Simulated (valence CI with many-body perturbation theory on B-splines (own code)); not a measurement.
Values are calculated unless marked as measured or tabulated.
## Ladder of approximations for Po XII

Level of theory: valence CI with perturbative core correlation (CI+MBPT): five valence electrons over a frozen Dirac-Fock core [Xe] 4f14, radial functions for each j: 7 s, 7 p, 8 d, 6 f, 4 g, 1 h, with the one-electron correlation potential Σ1, the two-electron term Σ2, the three-electron term Σ3, Breit, model QED; selected CI, second order for the rest, scaled by the run's own slope (own B-spline code, finite nucleus).

No measured levels were compared; by estimate terms of the open shell hold to 2 to 4 % of their energy, and close levels can change places. Among the levels kept, up to 850 cm⁻¹ of a level comes from second order outside the variational space, and about a tenth of that is noise between levels of different J, which matters for small intervals. Only levels of the ground parity were solved; by the run's estimate the other parity begins above the list, which can be wrong where configurations are misplaced.

Each rung adds one term. CI alone is the Dirac-Coulomb CI over the frozen core; QED comes last and gives the full result, which names the levels. Energies are above (5d3/2^4 5d5/2) J=5/2 on the same rung, in cm⁻¹.

Levels are named by their leading jj configuration (3d3/2^4 stands for four electrons in 3d with j = 3/2), which in mixed levels can hold well under half, so a name can repeat and another be missing. Letters in brackets count levels of one name in rising energy.

```csv
Level,CI alone,+ Σ1,+ Σ2,+ Σ3,+ Breit,Full
(5d3/2^3 5d5/2^2) J=5/2 [a],24194,24577,24193,23991,23777,23812
(5d3/2^3 5d5/2^2) J=7/2 [a],40001,40632,39630,39274,38911,38966
(5d3/2^3 5d5/2^2) J=3/2 [a],40509,41137,41185,40702,40412,40464
(5d3/2^3 5d5/2^2) J=11/2,43891,44592,42926,42596,42189,42244
(5d3/2^3 5d5/2^2) J=9/2,47285,48067,46646,46290,45851,45916
(5d3/2^3 5d5/2^2) J=5/2 [b],47551,48454,47870,47480,46984,47063
(5d3/2^3 5d5/2^2) J=1/2,49450,50298,50758,50262,49850,49922
(5d3/2^3 5d5/2^2) J=7/2 [b],57908,58731,57554,56819,56376,56444
(5d3/2^2 5d5/2^3) J=5/2 [a],61515,62760,63222,62812,62119,62232
(5d3/2^2 5d5/2^3) J=7/2 [a],68823,70276,69737,69206,68373,68504
(5d3/2^3 5d5/2^2) J=3/2 [b],68469,69526,70317,69718,69195,69285
(5d3/2^2 5d5/2^3) J=11/2,71967,73522,71864,71495,70594,70730
(5d3/2^2 5d5/2^3) J=9/2 [a],74338,75828,74778,74270,73421,73552
(5d3/2^2 5d5/2^3) J=1/2 [a],73380,75029,75434,74938,74060,74208
(5d3/2^2 5d5/2^3) J=3/2 [a],76041,77666,79043,78428,77546,77692
(5d3/2^2 5d5/2^3) J=13/2,80025,81676,79425,79005,78017,78159
(5d3/2^2 5d5/2^3) J=5/2 [b],80133,81734,81563,80952,80074,80216
(5d3/2^2 5d5/2^3) J=9/2 [b],88235,89873,89930,89183,88265,88409
(5d3/2^2 5d5/2^3) J=7/2 [b],91229,92907,91844,91074,90131,90277
(5d3/2^2 5d5/2^3) J=5/2 [c],90942,92631,93079,92345,91445,91594
(5d3/2^2 5d5/2^3) J=3/2 [b],97186,98833,98402,96945,96108,96246
(5d3/2^2 5d5/2^3) J=1/2 [b],100342,101995,101917,100845,99984,100129
(5d3/2^2 5d5/2^3) J=7/2 [c],99798,101580,101815,100979,100006,100160
(5d3/2 5d5/2^4) J=5/2 [a],101790,104195,105928,105117,103741,103965
(5d3/2^2 5d5/2^3) J=9/2 [c],109700,111639,111037,110118,109069,109234
(5d3/2 5d5/2^4) J=7/2 [a],112607,115158,116379,115471,114002,114236
(5d3/2 5d5/2^4) J=11/2,117256,119876,120205,119449,117921,118156
(5d3/2 5d5/2^4) J=3/2 [a],117558,119943,121556,120678,119358,119577
(5d3/2 5d5/2^4) J=5/2 [b],125235,127540,128776,127505,126271,126473
(5d3/2 5d5/2^4) J=9/2,129114,131522,131107,129907,128530,128746
(5d3/2^2 5d5/2^3) J=3/2 [c],132539,134228,133137,131550,130723,130864
```

(1) How does the ionisation energy move along the ladder, and which term matters most?

Answers

(1) CI alone 206.35, + Σ1 208.00, + Σ2 209.59, + Σ3 209.60, + Breit 209.61, + QED 209.62 eV. The largest step is Σ1, 1.65 eV, with Σ2 about as large (1.59). NIST lists 209 ± 2.5 eV (theoretical).

The run behind this took 11 min (wall time) on one thread of Intel Xeon at 2.3 GHz. The host was shared, so the time is rough.
